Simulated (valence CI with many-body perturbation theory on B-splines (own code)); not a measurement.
Forbidden lines of Ac⁶⁵⁺

Method: configuration interaction combined with many-body perturbation theory (CI+MBPT): six valence electrons over a frozen Dirac-Fock core [Ar], a basis of 7 s, 7 p, 8 d, 6 f, 4 g, 1 h functions for each j, with the one-electron correlation potential Σ1, the two-electron term Σ2, the three-electron term Σ3, Breit, model QED; selected CI, second order for the rest, scaled by the run's own slope (own B-spline code, finite nucleus).

No measured spectrum was set against this ion. As an estimate, large intervals hold to a few tenths of a per cent, small ones and those within an open d or f shell to about a per cent. Core correlation moves these levels by up to 20000 cm⁻¹, and in measured spectra 5 to 20 % of such shifts remained as error; rates that hang on mixing are uncertain with them. Among the levels kept, up to 810 cm⁻¹ of a level comes from second order outside the variational space, and about a tenth of that is noise between levels of different J, which matters for small intervals. The list stops below the first excitations out of the core. Only levels of the ground parity were solved; by the run's estimate the other parity begins above the list, which can be wrong where configurations are misplaced.

Lines 1 to 31 of 31 in falling wavelength, among levels below 2675500 cm⁻¹, chosen from the decays that carry over 1 % of a level's rate. Wavelengths and rates use the calculated energies. Electric multipoles are in the length gauge with retardation, E1 and E2 with the static RPA response of the core. M1 uses the relativistic operator with retardation. Weak lines are less certain than strong ones. Lines between different terms over intervals too small for the method are left out, as are lines whose strength nearly cancels. The highest levels of a list are the least certain. Branching is blank where the lifetime is uncertain.

Levels are named by their leading jj configuration (3d3/2^4 stands for four electrons in 3d with j = 3/2), which in mixed levels can hold well under half, so a name can repeat and another be missing. Letters in brackets count levels of one name in rising energy.

```tsv
λ vac (Å)	Upper	Lower	Type	A (s⁻¹)	Branch %
1159	(3d3/2^4 3d5/2^2) J=2	(3d3/2^4 3d5/2^2) J=4	E2	4.79e-02	100.0
686.4	(3d3/2^3 3d5/2^3) J=4 [b]	(3d3/2^3 3d5/2^3) J=3 [b]	M1	5.35e+03	1.1
486.0	(3d3/2^3 3d5/2^3) J=0	(3d3/2^3 3d5/2^3) J=1 [a]	M1	1.01e+05	
482.3	(3d3/2^4 3d5/2^2) J=0	(3d3/2^4 3d5/2^2) J=2	E2	1.47e+01	100.0
413.8	(3d3/2^3 3d5/2^3) J=4 [b]	(3d3/2^3 3d5/2^3) J=5	M1	1.60e+04	3.2
315.4	(3d3/2^3 3d5/2^3) J=4 [b]	(3d3/2^3 3d5/2^3) J=4 [a]	M1	3.96e+04	7.9
294.7	(3d3/2^3 3d5/2^3) J=2 [b]	(3d3/2^3 3d5/2^3) J=3 [a]	M1	8.14e+04	2.2
99.17	(3d3/2^2 3d5/2^4) J=2	(3d3/2^3 3d5/2^3) J=1 [b]	M1	1.53e+06	1.4
96.55	(3d3/2^2 3d5/2^4) J=0	(3d3/2^3 3d5/2^3) J=1 [b]	M1	4.04e+06	3.4
94.93	(3d3/2^3 3d5/2^3) J=1 [a]	(3d3/2^4 3d5/2^2) J=0	M1	8.11e+06	13.2
85.46	(3d3/2^2 3d5/2^4) J=2	(3d3/2^3 3d5/2^3) J=3 [b]	M1	1.53e+06	1.4
82.84	(3d3/2^3 3d5/2^3) J=3 [a]	(3d3/2^4 3d5/2^2) J=2	M1	1.38e+07	25.8
79.32	(3d3/2^3 3d5/2^3) J=1 [a]	(3d3/2^4 3d5/2^2) J=2	M1	5.34e+07	86.8
77.57	(3d3/2^2 3d5/2^4) J=2	(3d3/2^3 3d5/2^3) J=1 [a]	M1	2.48e+07	23.3
77.32	(3d3/2^3 3d5/2^3) J=3 [a]	(3d3/2^4 3d5/2^2) J=4	M1	3.97e+07	74.2
77.23	(3d3/2^3 3d5/2^3) J=4 [a]	(3d3/2^4 3d5/2^2) J=4	M1	4.60e+07	100.0
75.95	(3d3/2^2 3d5/2^4) J=0	(3d3/2^3 3d5/2^3) J=1 [a]	M1	1.15e+08	96.6
74.95	(3d3/2^3 3d5/2^3) J=1 [b]	(3d3/2^4 3d5/2^2) J=0	M1	2.10e+07	92.9
74.47	(3d3/2^2 3d5/2^4) J=2	(3d3/2^3 3d5/2^3) J=3 [a]	M1	7.81e+07	73.6
73.25	(3d3/2^3 3d5/2^3) J=2 [a]	(3d3/2^4 3d5/2^2) J=2	M1	2.88e+07	99.9
73.25	(3d3/2^3 3d5/2^3) J=6	(3d3/2^4 3d5/2^2) J=4	E2	1.46e+03	100.0
72.98	(3d3/2^3 3d5/2^3) J=5	(3d3/2^4 3d5/2^2) J=4	M1	9.79e+06	99.9
72.47	(3d3/2^3 3d5/2^3) J=3 [b]	(3d3/2^4 3d5/2^2) J=2	M1	4.62e+06	28.4
68.21	(3d3/2^3 3d5/2^3) J=3 [b]	(3d3/2^4 3d5/2^2) J=4	M1	1.16e+07	71.2
68.19	(3d3/2^3 3d5/2^3) J=0	(3d3/2^4 3d5/2^2) J=2	E2	6.19e+04	
64.87	(3d3/2^3 3d5/2^3) J=1 [b]	(3d3/2^4 3d5/2^2) J=2	M1	1.51e+06	6.7
64.66	(3d3/2^3 3d5/2^3) J=2 [b]	(3d3/2^4 3d5/2^2) J=2	M1	3.55e+06	96.0
64.64	(3d3/2^3 3d5/2^3) J=3 [c]	(3d3/2^4 3d5/2^2) J=2	M1	6.40e+06	57.0
62.04	(3d3/2^3 3d5/2^3) J=4 [b]	(3d3/2^4 3d5/2^2) J=4	M1	4.23e+05	84.5
62.04	(3d3/2^3 3d5/2^3) J=4 [b]	(3d3/2^4 3d5/2^2) J=4	E2	1.39e+04	2.8
61.23	(3d3/2^3 3d5/2^3) J=3 [c]	(3d3/2^4 3d5/2^2) J=4	M1	4.80e+06	42.7
```

Time and hardware: the run behind this took 3.3 min of wall time on one thread of Intel Xeon at 2.3 GHz. The host was shared with other jobs, which can slow a run.
